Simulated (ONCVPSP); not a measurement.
**How hard is this Am (Z = 95) ONCV potential?**

ONCVPSP 4.0.1 input, shortened (lines: element, Z, core and valence counts, functional; n l f; lmax; l rc ep ncon nbas qcut; lloc lpopt rc5 dvloc0; l nproj debl; icmod fcfact rcfact), LDA (Perdew-Wang 92), fully relativistic:

```
  Am 95.00   13    5  -001012      upf
    1    0    2.00
    2    0    2.00
    2    1    6.00
    3    0    2.00
    3    1    6.00
    3    2   10.00
    4    0    2.00
    4    1    6.00
    4    2   10.00
    4    3   14.00
    5    0    2.00
    5    1    6.00
    5    2   10.00
    5    3    6.00
    6    0    2.00
    6    1    6.00
    6    2    1.00
    7    0    2.00
    3
    0    2.00    0.00    4    7    5.30
    1    2.20    0.00    4    7    6.60
    2    3.35    0.00    3    8    4.10
    3    1.80    0.00    4    9   10.90
    4    3    1.80    0.00
    0    3    1.40
    1    2    3.90
    2    2    3.00
    3    2    3.20
    3    3.50    1.40
```

Open shells are filled in proportion to 2j + 1.

Task: For each optimised wave give the share of its norm inside rc, the residual kinetic energy above qcut (Ha) and the cutoffs (Ha) for errors of 10, 1, 0.1 and 0.01 mHa per electron.

Result:

```
               wave  norm inside rc  residual KE  10 mHa  1 mHa  0.1 mHa  0.01 mHa
                 6s           0.914      1.4e-04     9.4   11.9     15.1      31.9
                 7s           0.052      8.4e-05     7.7   11.1     14.0      29.6
      s projector 3           0.110      5.3e-04    10.2   13.3     21.1      36.3
           6p j=3/2           0.779      2.8e-07    10.0   13.7     16.6      18.7
p projector 2 j=3/2           0.119      9.4e-06    12.5   16.5     19.2      22.6
           6p j=1/2           0.898      3.5e-07     5.9   13.3     16.4      18.7
p projector 2 j=1/2           0.145      1.7e-05    11.5   16.6     19.6      25.2
           6d j=5/2           0.602      2.3e-07     3.5    5.0      6.2       7.0
d projector 2 j=5/2           0.160      1.3e-04     5.5    6.6      9.6      25.9
           6d j=3/2           0.670      5.2e-07     3.9    5.3      6.4       7.3
d projector 2 j=3/2           0.162      2.0e-04     5.7    7.1     10.8      29.1
           5f j=7/2           0.827      4.5e-08    35.1   41.6     47.0      51.4
f projector 2 j=7/2           0.176      4.4e-07    36.9   44.2     50.1      54.3
           5f j=5/2           0.847      4.0e-08    35.5   41.9     47.3      51.6
f projector 2 j=5/2           0.181      5.0e-07    37.2   44.5     50.3      54.5
```

The occupied waves need 42 Ha and 47 Ha for 1 and 0.1 mHa. 1 of 4 tests not solved or not reliable.

The ONCVPSP run behind this took 13 s of wall time on one thread (processor not recorded).
